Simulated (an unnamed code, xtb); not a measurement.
One start relaxed at several levels (xtb for GFN2-xTB, else the unnamed code in def2-TZVP; the unnamed code runs restricted): C6H6Si, drawn as C=CC1=C=C1C=[SiH2].

```xyz
13

C     -1.5660    -0.9878    -0.2129
C     -0.4077    -0.7568     0.3263
C      0.6819    -1.0785     1.2460
C      0.6226    -2.1500     2.0290
C     -1.0297     0.0876    -0.7036
C     -1.0418     1.2427    -1.5943
Si     0.2472     2.3037    -1.6085
H      1.5472    -0.4297     1.2845
H      1.4387    -2.3728     2.7039
H     -0.2344    -2.8122     2.0059
H     -1.8871     1.4127    -2.2469
H      1.3978     2.0740    -0.7216
H      0.2313     3.4670    -2.5076
```
Charge 0, spin multiplicity 1.

The start has about Cs symmetry, which a relaxation tends to keep; saddle points are then followed down their imaginary modes, and whether a run stops on one can hang on numerical noise. Bonds are judged by distance (1.2 times the sum of covalent radii, 1.32 for bridging hydrogen, 1.5 where pieces are held stiffly; atoms across a flat four-ring of two O, N, S or halogen bridges, and doubly bridged s-block atoms, are not joined).

```tsv
level	first stationary point	lowering from it (kcal/mol)	final structure	point group	C–C bonds (Å)	C–Si bonds (Å)	C–H bonds (Å)	lowest mode (cm⁻¹)	rough cost (core-s, shared machine)
GFN2-xTB	probably a shallow saddle point (24i cm⁻¹; another run reaches a lower structure with the same bonds)	0.0	same bonds	C1	1.332 to 1.443	1.779	1.077 to 1.087	26	-
PBE	minimum	0.0	same bonds	Cs	1.344 to 1.442	1.734	1.091 to 1.096	27	700
PBE0	minimum	0.0	same bonds	Cs	1.332 to 1.440	1.717	1.084 to 1.088	58	1000
```

GFN2-xTB: Another start of this set ends 51.0 kcal/mol lower at this level (bonds 5 C–C, 5 C–H, 2 C–Si, 1 H–Si; C1).
PBE: Another start of this set ends 64.7 kcal/mol lower at this level (C1=CC2=C[Si@H]2C=C1; C1).
PBE0: Another start of this set ends 64.1 kcal/mol lower at this level (C1=CC2=C[Si@H]2C=C1; C1).
